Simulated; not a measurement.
Relaxation path of [BH4O3]+ (intended: SMILES OB(O)[OH2+]) (positions of O1 and B2 exchanged; pre-relaxed with PBE/def2-TZVP). Level of theory: frozen-core MP2/def2-TZVP, restricted as run.

SMILES: O.[H]/B=[O+]/O
```xyz
8

O      1.2234    -0.0421    -0.1553
B      2.3647    -0.4026    -0.4503
O      0.3804     0.9230     0.3988
O     -1.8845    -0.0966     0.1596
H      3.4014    -0.8568    -0.7794
H     -0.5971     0.4683     0.2888
H     -2.3670    -0.3344     0.9726
H     -2.5213     0.3412    -0.4347
```
Charge +1, spin multiplicity 1.

Energy above the end point at the optimiser's evaluations (trial steps that it rejected included):

```
evaluation | kcal/mol
        1 | ############################## 0.71
        2 | ################ 0.39
        3 | ######## 0.20
        4 | ##### 0.12
        5 | #### 0.09
        6 | ## 0.04
        7 |  0.01
        8 |  0.00
        9 |  0.00
       10 |  0.00
       11 |  0.00
```

Distances along the way (Å):

```csv
evaluation,O4–H6,O1–H5,B2–O3,B2–O4
1,1.41,2.41,2.53,4.30
3,1.43,2.39,2.52,4.25
5,1.47,2.39,2.51,4.25
7,1.47,2.40,2.48,4.26
9,1.48,2.40,2.48,4.30
11,1.47,2.40,2.48,4.29
```

Outcome: it ends as a complex of BH2O2 + H2O (closest contact O4···H6 1.5 Å, total charge +1), SMILES O.[H]/B=[O+]/O; a minimum (Cs) in which a short ionic hydrogen bond holds the pieces together. Which piece holds the charge is not read from the run. Another start of this set ends 162.5 kcal/mol lower at this level (the intended structure, SMILES OB(O)[OH2+]; C1).
